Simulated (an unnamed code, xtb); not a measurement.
# Relative energy of two isomers of C2H9NSSi3

We compare I, `N#CC[Si]([SiH3])([SiH3])S`, a singlet, with II, `[SiH3]C(=C=S)N([SiH3])[SiH3]`, a singlet. Both are isolated molecules in the gas phase, relaxed with PBE-D3(BJ)/def2-SVP; the shapes shown needn't be the lowest conformers.

I (Å):

```yaml
atoms:
  - { symbol: C, position_ang: [-0.9609, -1.2239, 3.7165] }
  - { symbol: C, position_ang: [-0.1775, -2.1935, 2.9736] }
  - { symbol: N, position_ang: [-1.5983, -0.3962, 4.2504] }
  - { symbol: S, position_ang: [1.3181, -3.0371, 0.0886] }
  - { symbol: Si, position_ang: [0.0857, -1.5936, 1.1480] }
  - { symbol: Si, position_ang: [-1.9951, -1.3999, 0.0703] }
  - { symbol: Si, position_ang: [1.2966, 0.4226, 1.1593] }
  - { symbol: H, position_ang: [-0.6882, -3.1793, 2.9594] }
  - { symbol: H, position_ang: [0.8186, -2.3397, 3.4417] }
  - { symbol: H, position_ang: [-2.6096, -2.7738, -0.0239] }
  - { symbol: H, position_ang: [-2.9239, -0.4909, 0.8262] }
  - { symbol: H, position_ang: [-1.7767, -0.8680, -1.3191] }
  - { symbol: H, position_ang: [0.5401, 1.4495, 1.9546] }
  - { symbol: H, position_ang: [1.4718, 0.9001, -0.2554] }
  - { symbol: H, position_ang: [2.6484, 0.1997, 1.7840] }
  - { symbol: H, position_ang: [0.3095, -3.9368, -0.0983] }
```

II (Å):

| atom | x (Å) | y (Å) | z (Å) |
| --- | --- | --- | --- |
| C | 0.5657 | -0.3600 | 0.1639 |
| C | 1.7743 | -0.8311 | -0.1461 |
| N | 0.3460 | 0.7035 | 1.1250 |
| S | 3.1765 | -1.4164 | -0.5418 |
| Si | -0.9538 | -1.1069 | -0.6839 |
| Si | 0.5192 | 2.3532 | 0.5060 |
| Si | 0.2810 | 0.2093 | 2.8239 |
| H | -0.5344 | -2.1884 | -1.6387 |
| H | -1.8730 | -1.6725 | 0.3648 |
| H | -1.6860 | -0.0212 | -1.4252 |
| H | -0.3212 | 2.4992 | -0.7322 |
| H | 0.0485 | 3.2862 | 1.5851 |
| H | 1.9450 | 2.6832 | 0.1452 |
| H | 1.6181 | -0.2626 | 3.3350 |
| H | -0.6984 | -0.9230 | 2.9632 |
| H | -0.1640 | 1.4031 | 3.6195 |

Task: Estimate which is lower in electronic energy at CCSD(T)/def2-SVP + ΔMP2/def2-TZVPP, and by roughly how much.

Result: The CCSD(T)/def2-SVP + ΔMP2/def2-TZVPP calculation puts structure I lower, by 27.5 kcal/mol.

Level by level:

```json
{"level": "PBE-D3(BJ)/def2-SVP", "geometry": "PBE-D3(BJ)/def2-SVP", "E(II) − E(I) (kcal/mol)": "+31.1", "departure from the last row (kcal/mol)": "+3.6", "job, with rough time for the two": "optimisation, 94 s"}
{"level": "HF/def2-SVP", "geometry": "PBE-D3(BJ)/def2-SVP", "E(II) − E(I) (kcal/mol)": "+30.4", "departure from the last row (kcal/mol)": "+2.9", "job, with rough time for the two": "part of the CCSD(T) run"}
{"level": "MP2/def2-SVP", "geometry": "PBE-D3(BJ)/def2-SVP", "E(II) − E(I) (kcal/mol)": "+27.7", "departure from the last row (kcal/mol)": "+0.2", "job, with rough time for the two": "part of the CCSD(T) run"}
{"level": "CCSD(T)/def2-SVP", "geometry": "PBE-D3(BJ)/def2-SVP", "E(II) − E(I) (kcal/mol)": "+28.3", "departure from the last row (kcal/mol)": "+0.8", "job, with rough time for the two": "single point"}
{"level": "CCSD(T)/def2-SVP + ΔMP2/def2-TZVPP", "geometry": "PBE-D3(BJ)/def2-SVP", "E(II) − E(I) (kcal/mol)": "+27.5", "departure from the last row (kcal/mol)": "", "job, with rough time for the two": "single point, 99 s"}
```

As drawn, II has 1 C=C, 1 C=S, 1 C–N, 2 N–Si, 3 Si–H in place of 1 C≡N, 1 C–C, 2 Si–Si, 1 S–Si, 2 C–H, 1 S–H.

The levels shown agree on the order. The largest departure from CCSD(T)/def2-SVP + ΔMP2/def2-TZVPP is that of PBE-D3(BJ)/def2-SVP, 3.6 kcal/mol. Levels run at GFN2-xTB geometries aren't shown. The last row adds to CCSD(T) the change of the MP2 difference between the two basis sets, here −0.8 kcal/mol.

With thermal terms from frequencies at re-optimised GFN2-xTB minima (ideal gas, soft modes damped towards free rotors, one conformer each, 298.15 K, 1 atm): on the last row, ΔE + ΔZPE = +25.5, ΔH = +24.7, ΔG = +26.5 kcal/mol.

The correlated steps freeze 23 core orbitals. Programs: unnamed code, xtb 6.7.1; the last row on 4 threads of Arm Neoverse V1 on a shared host.

Wall times with 16 atoms in the input: unnamed code (10 runs), 0.3 to 71 s each. They ran on 4 threads of Arm Neoverse V1. The times give a sense of scale. The machines were shared, so the times are rough. The unnamed code was a development build.
